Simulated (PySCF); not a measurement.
## Electron correlation in Pb (lead, neutral)

[Xe] 4f14 5d10 6s1 6p2 7s1, high-spin 5P determinant (an excited configuration). Computed with PySCF 2.14 in x2c-TZVPPall with one added diffuse shell each of s, p, d, f type (12s8p7d4f, 99 functions), with the spin-free X2C one-electron Hamiltonian (Gaussian nucleus). Frozen: [Xe] 4f14 5d10; 4 electrons correlated.

| level | correlation energy (mhartree) |
| --- | --- |
| CCSD | -17.59 |
| (T) | -0.26 |
| CCSD(T) | -17.85 |

Diagnostics: T1 = 0.0056, D1 = 0.0127, largest double amplitude 0.034.

Spin-orbit coupling is strong in this species (close to jj coupling), so the high-spin LS determinant is a model state, not a physical level. The outer electron is Rydberg-like, and this basis confines it to a smaller radius and binds it less than a complete one would.

Cost of the coupled-cluster step: of the order of 9 core-seconds, for 4 correlated electrons.

Spin-orbit coupling is strong in this species, so the high-spin LS determinant is a model state.
